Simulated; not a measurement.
The californium ion Cf59+, configuration [Kr] 4d3.

Calculated with a radial shooting solver on a logarithmic mesh with Libxc functionals: scalar-relativistic Kohn-Sham, SCAN, spin-polarised, spherical densities, finite nucleus; open shells are filled with parallel spins first (spin-orbit coupling, left out, can overturn this in heavy ions); meta-GGA in the generalised Kohn-Sham scheme; Fermi nuclear charge, rms radius 5.84 fm (estimated from 0.836 A^(1/3) + 0.57 fm).

Energy parts (eV):
| part | energy |
|---|---|
| total | -820025.86 |
| kinetic | 1006465.62 |
| electron-nucleus | -1963272.39 |
| Hartree | 147441.62 |
| exchange-correlation | -10660.72 |

Orbitals (lengths in bohr, moments of r in powers of bohr; r(max) is where P^2 peaks):
1s up: occ. 1; eigenvalue (eV) -139009.3; <1/r> 138.0; <r^2> 0.0002179; <r^4> 1.390e-07; r(max) 0.007209
1s down: occ. 1; eigenvalue (eV) -139008.9; <1/r> 138.0; <r^2> 0.0002179; <r^4> 1.390e-07; r(max) 0.007209
2s up: occ. 1; eigenvalue (eV) -29408.50; <1/r> 32.63; <r^2> 0.003220; <r^4> 0.00001832; r(max) 0.04366
2s down: occ. 1; eigenvalue (eV) -29404.06; <1/r> 32.63; <r^2> 0.003220; <r^4> 0.00001832; r(max) 0.04366
2p up: occ. 3; eigenvalue (eV) -24490.17; <1/r> 26.23; <r^2> 0.002984; <r^4> 0.00001785; r(max) 0.03804
2p down: occ. 3; eigenvalue (eV) -24485.75; <1/r> 26.23; <r^2> 0.002984; <r^4> 0.00001785; r(max) 0.03804
3s up: occ. 1; eigenvalue (eV) -9981.736; <1/r> 12.11; <r^2> 0.02019; <r^4> 0.0006116; r(max) 0.1234
3s down: occ. 1; eigenvalue (eV) -9978.968; <1/r> 12.11; <r^2> 0.02018; <r^4> 0.0006106; r(max) 0.1235
3p up: occ. 3; eigenvalue (eV) -8618.122; <1/r> 10.34; <r^2> 0.02202; <r^4> 0.0007510; r(max) 0.1274
3p down: occ. 3; eigenvalue (eV) -8614.853; <1/r> 10.34; <r^2> 0.02200; <r^4> 0.0007490; r(max) 0.1275
3d up: occ. 5; eigenvalue (eV) -7579.179; <1/r> 9.503; <r^2> 0.01827; <r^4> 0.0005692; r(max) 0.1044
3d down: occ. 5; eigenvalue (eV) -7574.082; <1/r> 9.502; <r^2> 0.01825; <r^4> 0.0005679; r(max) 0.1044
4s up: occ. 1; eigenvalue (eV) -4672.236; <1/r> 5.772; <r^2> 0.08026; <r^4> 0.008940; r(max) 0.2630
4s down: occ. 1; eigenvalue (eV) -4654.274; <1/r> 5.771; <r^2> 0.08033; <r^4> 0.008963; r(max) 0.2629
4p up: occ. 3; eigenvalue (eV) -4173.457; <1/r> 5.122; <r^2> 0.09005; <r^4> 0.01138; r(max) 0.2788
4p down: occ. 3; eigenvalue (eV) -4155.964; <1/r> 5.117; <r^2> 0.09018; <r^4> 0.01142; r(max) 0.2788
4d up: occ. 3; eigenvalue (eV) -3756.838; <1/r> 4.749; <r^2> 0.08963; <r^4> 0.01166; r(max) 0.2739

The highest occupied level is 4d up at -3756.8 eV. For comparison, the ionisation energy in NIST's Atomic Spectra Database is 3828 eV (theoretical). In exact Kohn-Sham theory the highest level is minus the ionisation energy, but local and semilocal functionals leave it too shallow, through self-interaction and a potential that decays too fast; potentials with the right tail come closer. The spin density at the nucleus is -76.7 e/bohr^3 (1s -30.2, 2s -101.1, 3s 45.2, 4s 9.4). Summed over all electrons, <r^2> = 1.350 bohr^2, which gives a Langevin (diamagnetic) susceptibility term of -1.07 x 10^-6 cm^3/mol. The electron density at the nucleus is 1.149e+07 e/bohr^3 (large components only). The density falls to 0.001 e/bohr^3 at r = 0.77 bohr. Spin moment in Bohr magnetons: 3.

Empty levels of this run are not shown, since the potential may be unsettled where no density lies.

Run time: the run behind this took 0.18 s on one thread (processor not recorded).
